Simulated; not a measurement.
Ho2+, 65 electrons, occupied as [Xe] 4f10.5 6s0.5 (fractional occupations, a model configuration). Method: scalar-relativistic Kohn-Sham, AM05, spin-polarised, spherical densities, finite nucleus; open shells are filled with parallel spins first (spin-orbit coupling, left out, can overturn this in heavy ions); Fermi nuclear charge, rms radius 5.2022 fm; computed with a radial shooting solver on a logarithmic mesh with Libxc functionals.

Normalised radial functions P(r) = r R(r), r in bohr:

| r | 5s up | 4f down |
|---|---|---|
| 0.000751 | 0.0384 | 0.0000 |
| 0.0008743 | 0.0434 | 0.0000 |
| 0.001018 | 0.0491 | 0.0000 |
| 0.001185 | 0.0553 | 0.0000 |
| 0.001379 | 0.0623 | 0.0000 |
| 0.001606 | 0.0699 | 0.0000 |
| 0.00187 | 0.0782 | 0.0000 |
| 0.002176 | 0.0872 | 0.0000 |
| 0.002534 | 0.0968 | 0.0000 |
| 0.00295 | 0.1070 | 0.0000 |
| 0.003434 | 0.1176 | 0.0000 |
| 0.003966 | 0.1277 | 0.0000 |
| 0.004617 | 0.1382 | 0.0000 |
| 0.005375 | 0.1481 | 0.0000 |
| 0.006257 | 0.1568 | 0.0000 |
| 0.007284 | 0.1634 | 0.0000 |
| 0.00848 | 0.1671 | 0.0000 |
| 0.009872 | 0.1666 | 0.0000 |
| 0.01149 | 0.1608 | 0.0001 |
| 0.01338 | 0.1481 | 0.0001 |
| 0.01558 | 0.1272 | 0.0002 |
| 0.01813 | 0.0971 | 0.0004 |
| 0.02111 | 0.0570 | 0.0006 |
| 0.02457 | 0.0073 | 0.0011 |
| 0.02861 | -0.0505 | 0.0019 |
| 0.0333 | -0.1128 | 0.0031 |
| 0.03877 | -0.1740 | 0.0053 |
| 0.04514 | -0.2260 | 0.0088 |
| 0.05255 | -0.2590 | 0.0144 |
| 0.06117 | -0.2621 | 0.0232 |
| 0.07121 | -0.2263 | 0.0368 |
| 0.0829 | -0.1470 | 0.0573 |
| 0.09574 | -0.0350 | 0.0856 |
| 0.1115 | 0.1078 | 0.1277 |
| 0.1298 | 0.2493 | 0.1857 |
| 0.1511 | 0.3532 | 0.2626 |
| 0.1759 | 0.3820 | 0.3600 |
| 0.2047 | 0.3092 | 0.4774 |
| 0.2383 | 0.1336 | 0.6104 |
| 0.2775 | -0.1115 | 0.7505 |
| 0.323 | -0.3603 | 0.8852 |
| 0.376 | -0.5307 | 0.9993 |
| 0.4378 | -0.5521 | 1.0779 |
| 0.5096 | -0.3950 | 1.1105 |
| 0.5933 | -0.0855 | 1.0942 |
| 0.6907 | 0.3016 | 1.0333 |
| 0.8041 | 0.6705 | 0.9377 |
| 0.9361 | 0.9363 | 0.8203 |
| 1.09 | 1.0508 | 0.6934 |
| 1.269 | 1.0120 | 0.5672 |
| 1.477 | 0.8568 | 0.4487 |
| 1.719 | 0.6432 | 0.3426 |
| 2.002 | 0.4279 | 0.2515 |
| 2.312 | 0.2590 | 0.1801 |
| 2.691 | 0.1336 | 0.1207 |
| 3.133 | 0.0594 | 0.0764 |
| 3.647 | 0.0223 | 0.0453 |
| 4.246 | 0.0069 | 0.0247 |
| 4.943 | 0.0017 | 0.0122 |
| 5.754 | 0.0003 | 0.0053 |
| 6.699 | 0.0000 | 0.0020 |
| 7.798 | 0.0000 | 0.0006 |
| 9.079 | 0.0000 | 0.0002 |
| 10.57 | 0.0000 | 0.0000 |

5s up: eigenvalue -68.607 eV, 4 radial nodes at r = 0.0251, 0.0995, 0.260, 0.614 bohr, <r> = 1.26 bohr, 90 % of the charge inside 1.82 bohr. 4f down: eigenvalue -20.095 eV, 0 radial nodes, <r> = 0.826 bohr, 90 % of the charge inside 1.44 bohr.

Timing: the run behind this took 0.57 s (wall time) on one thread (processor not recorded).
